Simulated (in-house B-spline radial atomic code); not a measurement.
**PBE hybrid excitations of Pa⁵⁺**

Method: PBE hybrid with 0 exact exchange. Computed with an all-electron radial atomic-structure program (B-spline basis): linear response of the closed shell [Xe] 4f14 5d10 6s2 6p6 with the functional's adiabatic kernel; scalar-relativistic (spin-free one-electron X2C), finite nucleus, no spin-orbit coupling, no double excitations, S, P, D and F terms only; shells from n = 4 respond. Only terms of natural parity with L up to 3 were computed.

Spin-orbit coupling is strong here, so these LS terms don't match observed levels.

Command:
```bash
python run_td.py task.json out
```
Settings (radii: box in bohr, nucleus in fm):
```
Z                        91
electrons                86
configuration            [Xe] 4f14 5d10 6s2 6p6
hamiltonian              x2c
method                   pbeh
box_radius               16.35
exact_exchange_fraction  0
rms_radius               5.69952
intervals                70
```

Run time, properties included: 2.5 s on 1 thread of AMD EPYC 9R45 96-Core Processor (Zen 5) (shared host).

The lowest states, in the order of their Tamm-Dancoff energies; the method's threshold (minus the highest occupied level) is 70.15 eV. Labels give the largest channel, * marks a mixed state, and oscillator strengths are full-response dipole values. Semilocal kernels can invert the small singlet-triplet splittings of Rydberg terms. Energies in eV:

| state | full response | Tamm-Dancoff | oscillator strength |
| --- | --- | --- | --- |
| 6p → 5f 3D | 16.017 | 16.089 | - |
| 6p → 5f 1D | 19.194 | 19.419 | - |
| 6p → 6d 3P | ? | ? | - |
| 6p → 6d 3F | 25.674 | 25.745 | - |
| 6p → 6d 1F | ? | ? | - |
| 6p → 7s 3P | 30.95 | 30.96 | - |

(1) Where does 6p → 6d 3P lie?

(2) Where does 6p → 6d 1F lie?

(3) How large is the singlet-triplet splitting of 6p → 5f (D terms) in Tamm-Dancoff?

(4) What polarisabilities and dispersion coefficient does the method give?

Results:

(1) At 25.368 eV in full response, 25.431 eV in Tamm-Dancoff.

(2) At 27.187 eV in full response, 27.212 eV in Tamm-Dancoff.

(3) 3.33 eV, from the unrounded values.

(4) Dipole 6.08 bohr³, quadrupole 20.75 bohr⁵, C6 39.58 hartree·bohr⁶ for two such species.
